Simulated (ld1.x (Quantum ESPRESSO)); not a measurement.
## Cutoff test, Ta, TM

```
Element                 : Ta (Z = 73)
Generator               : ld1.x (Quantum ESPRESSO) 7.5
Type                    : norm-conserving Troullier–Martins (Kleinman–Bylander form)
Functional              : PBE
Relativity              : scalar-relativistic
Frozen core             : [Xe] 4f14
Valence charge          : 5
Reference configuration : 5d3.5 6s1.5 6p0
Partial waves           : 6p (bound, empty): rc 3.95 bohr; 5d (bound): rc 2.50 bohr; 6s (bound): rc 2.65 bohr
Local potential         : the s channel
Core correction         : a·sin(br)/r model core inside 1.20 bohr
```

The pseudo-atom Hamiltonian at the reference potential is diagonalised in spherical Bessel functions j_l(qr) that vanish at 20 bohr, with q² up to the cutoff. All-electron valence levels (Ry): 6p -0.0949, 5d -0.2264, 6s -0.3810.

**Question.** How do the lowest levels (Ry) of each channel move with the cutoff, and are there ghosts?

**Answer.**

```
cutoff (Ry)     p #1    p #2     d #1    d #2     s #1    f #1  Σ f·Δε (mRy)
          8  -0.0948  0.0474  -0.0088  0.0725  -0.3777  0.1047         766.4
         12  -0.0949  0.0474  -0.1157  0.0594  -0.3800  0.1047         388.8
         18  -0.0949  0.0474  -0.2094  0.0560  -0.3809  0.1047          59.6
         21  -0.0949  0.0474  -0.2205  0.0557  -0.3809  0.1047          20.6
         30  -0.0949  0.0474  -0.2262  0.0556  -0.3810  0.1047           0.5
         40  -0.0949  0.0474  -0.2263  0.0556  -0.3810  0.1047           0.2
        400  -0.0949  0.0474  -0.2264  0.0556  -0.3810  0.1047           0.0
```

Result: no extra level below or beside the all-electron valence levels (p, d, s, f tested); 10 mRy is reached at 25 Ry and 1 mRy at 30 Ry.

Its largest configuration-test error is -1036 meV.

Timing: the calculation behind this took 1.8 s (wall time) on one thread (processor not recorded).
